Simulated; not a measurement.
A set of 12 reactions (hydrolysis), with CCSD(T)/CBS values in kJ/mol:

```
                                                        reaction      ΔE
       `[NH2][GaH][BH][SiH3]` + H₂O → `OB[SiH3]` + `[NH2][GaH2]`  -137.4
      `[CH3][AlH][SiH2]CF` + H₂O → `[CH3][AlH][OH]` + `FC[SiH3]`  -114.6
   `B[SiH]([SiH3])O[SiH3]` + H₂O → `O[SiH]([SiH3])O[SiH3]` + BH₃  -116.3
          `[CH3][GeH2][CH2]Cl` + H₂O → `[OH][GeH2][CH2]Cl` + CH₄   -39.4
                   `C=[C](F)[GaH2]` + H₂O → `C=C(O)F` + `[GaH3]`    52.3
         `C[S][Mg][O][SiH3]` + H₂O → `[OH][Mg][O][SiH3]` + CH₃SH    -2.7
           `N[SiH2][GeH2][SH]` + H₂O → `O[SiH2][GeH2][SH]` + NH₃   -36.0
                 `B[SiH2][SiH2]O` + H₂O → `B[SiH2]O` + `O[SiH3]`   -74.8
    `[CH3][Al]([NH2])[NH2]` + H₂O → `[NH2][Al]([NH2])[OH]` + CH₄  -134.3
`[NH2][W](=[O])([F])=[S]` + H₂O → `[O]=[W]([OH])([F])=[S]` + NH₃   -12.8
                             `BCC(O)=S` + H₂O → `OC(O)=S` + `BC`   -14.5
                   `O/C([SiH3])=C\Cl` + H₂O → `OC(O)=CCl` + SiH₄    54.7
```

Gas-phase electronic energies from the program, PBE0-D4/def2-TZVP geometries. CBS: MP2 limit from def2 TZ/QZ plus the TZ coupled-cluster correction, frozen cores. This one scheme is used for every species. Functionals use def2-TZVPP. B3LYP here is the variant with VWN-RPA as its local correlation; programs differ in this. def2 core potentials past Kr. For Ga, Ge, Mg, W outer-core shells are correlated without core-valence functions, which leaves a few kJ/mol of doubt a bond. Scalar relativity is left out up to krypton. One conformer a species, not always the lowest. Close contacts that the SMILES don't draw, and that count in the energies: F···Al 2.06 Å in `[CH3][AlH][SiH2]CF`.

(1) Give the mean, mean absolute and largest difference (level minus CCSD(T)/CBS, kJ/mol) for: PBE-D4, B3LYP-D4, ωB97M-V, PBE, r2SCAN, B3LYP, HF/def2-TZVPP, MP2/def2-TZVPP, CCSD/def2-TZVPP, CCSD(T)/def2-TZVPP, HF/def2-QZVPP, MP2/def2-QZVPP, SCS-MP2/def2-QZVPP, MP2/CBS(def2). (Best estimate.)

The largest T1 diagnostic in the set is 0.023, for `[O]=[W]([OH])([F])=[S]` (customary mark 0.02).

CCSD(T)/CBS is a level of theory with its own doubt, and the functionals carry their triple-zeta basis error, so these figures describe this set and don't rank the functionals.

Results:

(1) The calculation gave: 
```json
{"level": "PBE-D4", "mean": "1.2", "mean absolute": "11.0", "largest": "24.3"}
{"level": "B3LYP-D4", "mean": "-7.7", "mean absolute": "7.7", "largest": "-16.9"}
{"level": "ωB97M-V", "mean": "-8.2", "mean absolute": "8.2", "largest": "-19.6"}
{"level": "PBE", "mean": "-1.8", "mean absolute": "11.4", "largest": "-22.8"}
{"level": "r2SCAN", "mean": "-8.4", "mean absolute": "9.4", "largest": "-24.4"}
{"level": "B3LYP", "mean": "-12.6", "mean absolute": "12.6", "largest": "-21.7"}
{"level": "HF/def2-TZVPP", "mean": "-22.4", "mean absolute": "22.4", "largest": "-35.3"}
{"level": "MP2/def2-TZVPP", "mean": "-4.9", "mean absolute": "4.9", "largest": "-10.7"}
{"level": "CCSD/def2-TZVPP", "mean": "-6.0", "mean absolute": "6.0", "largest": "-10.3"}
{"level": "CCSD(T)/def2-TZVPP", "mean": "-3.9", "mean absolute": "3.9", "largest": "-8.2"}
{"level": "HF/def2-QZVPP", "mean": "-22.7", "mean absolute": "22.7", "largest": "-36.1"}
{"level": "MP2/def2-QZVPP", "mean": "-2.8", "mean absolute": "3.9", "largest": "-9.9"}
{"level": "SCS-MP2/def2-QZVPP", "mean": "-7.0", "mean absolute": "7.0", "largest": "-15.1"}
{"level": "MP2/CBS(def2)", "mean": "-1.1", "mean absolute": "4.0", "largest": "-8.8"}
```

Wall times of runs on species here (3 to 14 atoms): PBE-D4/def2-TZVPP single point (35 runs), 0.25 to 7.5 s each on 2 to 4 threads; B3LYP-D4/def2-TZVPP single point (35 runs), 0.25 to 16 s each on 2 to 4 threads; wB97M-V/def2-TZVPP single point (35 runs), 0.55 to 26 s each on 2 to 4 threads; CCSD(T)/def2-QZVPP single point (11 runs), 1.4 to 37 s each on 2 to 4 threads, plus one NVIDIA H100 GPU for 3 of the runs; PBE0-D4/def2-TZVP relaxation (35 runs), 0.8 s to 1.9 min each on 2 to 4 threads, plus one NVIDIA H100 GPU for 2 of the runs; PBE0-D4/def2-TZVP vibrational analysis (30 runs), 0.8 s to 3.8 min each on 2 to 4 threads, plus one NVIDIA H100 GPU for 2 of the runs. They ran on various AMD EPYC, Arm Neoverse and Intel Xeon processors (where recorded). Some hosts and some GPUs were shared with other jobs. The program was a development build.
